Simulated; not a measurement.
Results of a calculation; reference values are marked as such.
Question: At IV, configuration [Xe] 4f14 5d10 6p2 7s2 (not the ground configuration). Level of theory: Dirac Kohn-Sham, AM05, spin-unpolarised, spherical densities, finite nucleus; open shells are shared between the two j in proportion to 2j + 1; Fermi nuclear charge, rms radius 5.5391 fm (a radial shooting solver on a logarithmic mesh with Libxc functionals). Some entries of the table are withheld. Estimate them.

orbital      occ.  eigenvalue (eV)  <1/r> (bohr^-1)  <r> (bohr)
1s1/2           2        -95645.66            107.1     0.01530
2s1/2           2        -17361.21            26.65     0.06363
2p1/2           2        -16709.50              (1)     0.05198
2p3/2           4        -14112.88              (2)     0.06127
3s1/2           2        -4267.060            9.759      0.1654
3p1/2           2        -3969.347              (3)      0.1560
3p3/2           4        -3384.090              (4)      0.1729
3d3/2           4        -2894.955              (5)      0.1498
3d5/2           6        -2771.762              (6)      0.1549
4s1/2           2        -1036.376            4.162      0.3634
4p1/2           2        -905.4139            4.055      0.3633
4p3/2           4        -759.0122            3.524      0.3985
4d3/2           4        -545.5931            3.335      0.4001
4d5/2           6        -518.2736            3.218      0.4111
4f5/2           6        -239.8571            2.907      0.4148
4f7/2           8        -233.3536            2.863      0.4206
5s1/2           2        -227.6225            1.774         (7)
5p1/2           2        -180.5929            1.658      0.8327
5p3/2           4        -150.4551            1.464      0.9171
5d3/2           4         -82.9611            1.217       1.081
5d5/2           6         -78.8836            1.175       1.114
6s1/2           0         -55.4121           0.7365       1.781
6p1/2    0.666667         -42.6717           0.6506       1.999
6p3/2     1.33333         -37.6509           0.5844       2.199
6d3/2           0         -22.3073           0.4307       2.944
6d5/2           0         -21.7793           0.4206       3.011
7s1/2           2         -21.3767           0.3522       3.656

Answer: 
(1) 2p1/2 <1/r> (bohr^-1): 26.62
(2) 2p3/2 <1/r> (bohr^-1): 20.80
(3) 3p1/2 <1/r> (bohr^-1): 9.676
(4) 3p3/2 <1/r> (bohr^-1): 8.145
(5) 3d3/2 <1/r> (bohr^-1): 8.050
(6) 3d5/2 <1/r> (bohr^-1): 7.717
(7) 5s1/2 <r> (bohr): 0.7884

Timing: the run behind this took 0.2 s of wall time on one thread (processor not recorded).
